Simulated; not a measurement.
The livermorium anion Lv-, configuration [Rn] 5f14 6d10 7s2 7p5. Calculated with a radial shooting solver on a logarithmic mesh with Libxc functionals: scalar-relativistic Kohn-Sham, LDA (Slater exchange, VWN5 correlation), spin-polarised, spherical densities, point nucleus; open shells are filled with parallel spins first (spin-orbit coupling, left out, can overturn this in heavy ions); hard spherical wall at 8 bohr.

Normalised radial functions P(r) = r R(r), r in bohr:

r          6d down  7d down
0.0005042   0.0000   0.0000
0.0005917   0.0000   0.0000
0.0006888   0.0000   0.0000
0.0008083   0.0000   0.0000
0.000941    0.0000   0.0000
0.001104    0.0001   0.0000
0.001286    0.0001   0.0000
0.001509    0.0001   0.0000
0.001756    0.0002   0.0000
0.002061    0.0003   0.0000
0.002399    0.0004   0.0001
0.002816    0.0006   0.0001
0.003278    0.0009   0.0002
0.003847    0.0013   0.0002
0.004478    0.0019   0.0003
0.005255    0.0028   0.0005
0.006118    0.0041   0.0007
0.007179    0.0060   0.0011
0.008358    0.0087   0.0016
0.009808    0.0128   0.0024
0.01142     0.0183   0.0034
0.0134      0.0264   0.0049
0.0156      0.0370   0.0068
0.01831     0.0520   0.0096
0.02131     0.0708   0.0130
0.02501     0.0959   0.0177
0.02911     0.1251   0.0230
0.03416     0.1607   0.0296
0.03977     0.1969   0.0362
0.04667     0.2330   0.0429
0.05434     0.2586   0.0476
0.06376     0.2668   0.0490
0.07423     0.2464   0.0453
0.08711     0.1860   0.0341
0.1014      0.0887   0.0162
0.119      -0.0477  -0.0090
0.1385     -0.1879  -0.0347
0.1626     -0.3089  -0.0569
0.1893     -0.3573  -0.0656
0.2221     -0.3029  -0.0553
0.2586     -0.1445  -0.0258
0.3034      0.1004   0.0195
0.3533      0.3374   0.0629
0.4146      0.4980   0.0914
0.4826      0.4956   0.0892
0.5663      0.3073   0.0521
0.6593     -0.0079  -0.0080
0.7737     -0.3930  -0.0789
0.9007     -0.7141  -0.1338
1.057      -0.9282  -0.1618
1.231      -0.9862  -0.1525
1.444      -0.9113  -0.1063
1.681      -0.7555  -0.0352
1.973      -0.5575   0.0580
2.297      -0.3793   0.1553
2.695      -0.2286   0.2606
3.138      -0.1280   0.3588
3.682      -0.0623   0.4546
4.286      -0.0280   0.5265
5.03       -0.0105   0.5562
5.856      -0.0036   0.5014
6.872      -0.0009   0.3115
8          0.0000   0.0000

6d down: eigenvalue -18.933 eV, 3 radial nodes at r = 0.113, 0.285, 0.657 bohr, <r> = 1.41 bohr, 90 % of the charge inside 2.07 bohr. 7d down (empty): eigenvalue 7.909 eV, 4 radial nodes at r = 0.113, 0.284, 0.647, 1.79 bohr, <r> = 4.84 bohr, 90 % of the charge inside 6.41 bohr.

Time and hardware: the calculation behind this took 0.54 s of wall time on one thread (processor not recorded).
